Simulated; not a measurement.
Program: an electronic-structure code.

The input (input.yaml):

```yaml
crystal:
  lattice:
    - [5.048742, 0.0, 0.0]
    - [2.524371, 4.372339, 0.0]
    - [0.0, 0.0, 17.676426]
  atoms:
    - { symbol: H, position: [0.1666667, 0.1666667, 0.0565725] }
    - { symbol: H, position: [0.6666667, 0.1666667, 0.0565725] }
    - { symbol: H, position: [0.1666667, 0.6666667, 0.0565725] }
    - { symbol: H, position: [0.6666667, 0.6666667, 0.0565725] }
    - { symbol: C, position: [0.1666667, 0.1666667, 0.1188023] }
    - { symbol: C, position: [0.6666667, 0.1666667, 0.1188023] }
    - { symbol: C, position: [0.1666667, 0.6666667, 0.1188023] }
    - { symbol: C, position: [0.6666667, 0.6666667, 0.1188023] }
    - { symbol: C, position: [-0.1666667, 0.3333333, 0.1479533] }
    - { symbol: C, position: [0.3333333, 0.3333333, 0.1479533] }
    - { symbol: C, position: [-0.1666667, 0.8333333, 0.1479533] }
    - { symbol: C, position: [0.3333333, 0.8333333, 0.1479533] }
    - { symbol: C, position: [-0.1666667, 0.3333333, 0.2354062] }
    - { symbol: C, position: [0.3333333, 0.3333333, 0.2354062] }
    - { symbol: C, position: [-0.1666667, 0.8333333, 0.2354062] }
    - { symbol: C, position: [0.3333333, 0.8333333, 0.2354062] }
    - { symbol: C, position: [0.0, 0.0, 0.2645572] }
    - { symbol: C, position: [0.5, 0.0, 0.2645572] }
    - { symbol: C, position: [0.0, 0.5, 0.2645572] }
    - { symbol: C, position: [0.5, 0.5, 0.2645572] }
    - { symbol: Si, position: [0.1437462, 0.7094317, 0.4729281] }
    - { symbol: F, position: [-0.1471735, 0.8546185, 0.5268983] }
    - { symbol: F, position: [0.4346658, 0.5642449, 0.5268983] }
basis:
  ecutwfc: 420.0
kpoints:
  mp_grid: { grid: [2, 2, 1] }
hamiltonian:
  xc: pbesol
  pseudopotentials: { kind: paw, paw: { folder: soft_1 } }
scf:
  occupations: { method: fermi_dirac, width: 0.02 }
  lower_state_search: "off"
  max_iter: 73
md:
  timestep: -0.5
  n_steps: 25
  ensemble: nve
  initial_velocities: zero
  seed: 367950
  initial_site_velocities:
    - { site: 20, velocity: [0.0, 0.0, -0.020929] }
    - { site: 21, velocity: [0.0, 0.0, -0.020929] }
    - { site: 22, velocity: [0.0, 0.0, -0.020929] }
  constraints: [{ sites: [0, 1, 2, 3, 4, 5, 6, 7, 8, 9, 10, 11] }]
```

Command:

```bash
$ dft run input.yaml --threads 1 --pin off --max-ram 3072MiB --backend cpu --events-out ev --progress --plain --runs-dir out
```

What happens when this is run?

The input was rejected before any iteration.

```
Error: invalid value for `md.timestep`: must be finite and > 0; got -0.5 fs
```

The PBEsol dynamics run behind this (23 atoms in its input) lasted 0.02 s of wall time on one thread of Arm Neoverse V2. The host was shared with other jobs. The program was a development build.
